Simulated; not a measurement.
`NC1O[SiH2]1` + H–F → `FC1O[SiH2]1` + NH₃ at 400 K and 1 bar (substitution at a C–N bond).

Isolated molecules relaxed with PBE0-D4/def2-TZVP; ΔE leaves out vibrations. CCSD(T)/CBS is the MP2 limit (def2-TZVPP, def2-QZVPP) plus CCSD(T) − MP2 in def2-TZVPP, frozen cores. This one scheme is used for every species. Each species was taken in one conformer, which may not be the lowest.

```
      species  CCSD(T)/CBS energy (Eh)  H − E (kJ/mol)  S (J/(mol·K))
`NC1O[SiH2]1`               -459.98718           194.5          319.6
          H–F               -100.39570            36.5          182.2
`FC1O[SiH2]1`               -503.86425           126.2          307.4
          NH₃                -56.50880           104.2          203.1
```

H − E and S are ideal-gas, rigid-rotor, harmonic terms from PBE0-D4/def2-TZVP, for one conformer and one mirror image of each species. 1 Eh = 2625.50 kJ/mol, R = 8.31446 J/(mol·K).

Q: By hand: ΔE, ΔH, ΔS and ΔG.

A: ΔE = (-503.86425) + (-56.50880) − (-459.98718) − (-100.39570) = 0.00983 Eh = 25.8 kJ/mol. Δ(H − E) = 126.2 + 104.2 − 194.5 − 36.5 = -0.6, so ΔH = 25.2 kJ/mol. ΔS = 307.4 + 203.1 − 319.6 − 182.2 = 8.7 J/(mol·K). ΔG = 25.2 − 400 × (8.7)/1000 = 21.7 kJ/mol.

Q: By hand: the equilibrium constant, and the temperature at which ΔG would vanish if ΔH and ΔS stayed fixed.

A: log₁₀ K = −ΔG/(RT ln 10) = -2.8. ΔG = 0 at ΔH/ΔS = 2897 K, far beyond where these terms or the molecules hold.

The number of gas molecules stays the same, so ΔS is small and ΔH decides. A doubt of 5 kJ/mol in ΔE shifts log₁₀ K by 0.7 here. Other conformers and mirror images would add mixing entropy, several J/(mol·K) or more a flexible species. These are equilibria of isolated gas molecules and say nothing of rates. Largest T1 diagnostic: 0.015 (customary marks: 0.02 for closed shells, 0.045 for open ones).

Wall times of runs on species here (2 to 9 atoms): PBE0-D4/def2-TZVPP single point (4 runs), 0.15 to 3.1 s each; CCSD(T)/def2-QZVPP single point (2 runs), 0.75 to 10 s each; PBE0-D4/def2-TZVP relaxation (4 runs), 0.76 to 26 s each; MP2/def2-QZVPP single point (2 runs), 13 to 21 s each; CCSD(T)/def2-TZVPP single point (4 runs), 0.25 to 77 s each; PBE0-D4/def2-TZVP vibrational analysis (4 runs), 1.2 s to 2 min each. They ran on 2 threads of AMD EPYC 7R13 or Arm Neoverse V1 (where recorded). Some hosts were shared, and the program was a development build.
